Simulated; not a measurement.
`[F][GeH]1[CH2]C[CH2]1` → `C/[C]([GeH3])=C\F`  (isomerisation)

Calculated with an electronic-structure code (gas phase, PBE0-D4/def2-TZVP geometries, no zero-point term in ΔE). CBS: MP2 limit from def2 TZ/QZ plus the TZ coupled-cluster correction, frozen cores. Functionals use def2-TZVPP. B3LYP here is the variant with VWN-RPA as its local correlation; programs differ in this. For Ge outer-core shells are correlated without core-valence functions, which leaves a few kJ/mol of doubt a bond. Scalar relativity is left out up to krypton.

```json
{"level": "r2SCAN-D4", "ΔE (kcal/mol)": "33.5", "difference from CCSD(T)/CBS": "-2.2"}
{"level": "PBE0-D4", "ΔE (kcal/mol)": "35.1", "difference from CCSD(T)/CBS": "-0.6"}
{"level": "B3LYP-D4", "ΔE (kcal/mol)": "30.8", "difference from CCSD(T)/CBS": "-4.9"}
{"level": "ωB97X-V", "ΔE (kcal/mol)": "35.4", "difference from CCSD(T)/CBS": "-0.3"}
{"level": "PBE", "ΔE (kcal/mol)": "32.8", "difference from CCSD(T)/CBS": "-2.9"}
{"level": "PBE0", "ΔE (kcal/mol)": "35.1", "difference from CCSD(T)/CBS": "-0.6"}
{"level": "B3LYP", "ΔE (kcal/mol)": "30.7", "difference from CCSD(T)/CBS": "-5.0"}
{"level": "HF/def2-TZVPP", "ΔE (kcal/mol)": "30.3", "difference from CCSD(T)/CBS": "-5.4"}
{"level": "MP2/def2-TZVPP", "ΔE (kcal/mol)": "38.5", "difference from CCSD(T)/CBS": "2.8"}
{"level": "SCS-MP2/def2-TZVPP", "ΔE (kcal/mol)": "36.4", "difference from CCSD(T)/CBS": "0.7"}
{"level": "CCSD/def2-TZVPP", "ΔE (kcal/mol)": "34.8", "difference from CCSD(T)/CBS": "-0.9"}
{"level": "HF/def2-QZVPP", "ΔE (kcal/mol)": "30.5", "difference from CCSD(T)/CBS": "-5.2"}
{"level": "SCS-MP2/def2-QZVPP", "ΔE (kcal/mol)": "37.2", "difference from CCSD(T)/CBS": "1.5"}
{"level": "HF/CBS(def2)", "ΔE (kcal/mol)": "30.6", "difference from CCSD(T)/CBS": "-5.1"}
{"level": "MP2/CBS(def2)", "ΔE (kcal/mol)": "39.6", "difference from CCSD(T)/CBS": "3.9"}
{"level": "CCSD/CBS(def2)", "ΔE (kcal/mol)": "35.9", "difference from CCSD(T)/CBS": "0.2"}
{"level": "CCSD(T)/CBS", "ΔE (kcal/mol)": "35.7", "difference from CCSD(T)/CBS": "0"}
```

Largest T1 diagnostic among the species: 0.012.

In def2-TZVPP, CCSD(T) changes the Hartree–Fock value by +4.2 kcal/mol (the triples alone add −0.2 kcal/mol) and MP2 changes it by +8.2 kcal/mol. From PBE to PBE0 (25 % exact exchange), in def2-TZVPP and without D4, ΔE moves by +2.3 kcal/mol.

CCSD(T)/CBS has its own doubt, a few kJ/mol and more with outer-core shells, so smaller differences from it don't rank the levels.

Wall-clock times of runs on species here (12 atoms): PBE0-D4/def2-TZVPP single point (2 runs), 4 s each; B3LYP-D4/def2-TZVPP single point (2 runs), 6.5 s each; r2SCAN-D4/def2-TZVPP single point (2 runs), 6.5 s each; MP2/def2-QZVPP single point (2 runs), 34 to 36 s each; PBE0-D4/def2-TZVP relaxation (2 runs), 65 to 83 s each; CCSD(T)/def2-TZVPP single point (2 runs), 6 to 6.5 min each. They ran on 4 threads of Arm Neoverse V1. The hosts were shared, and the program was a development build.
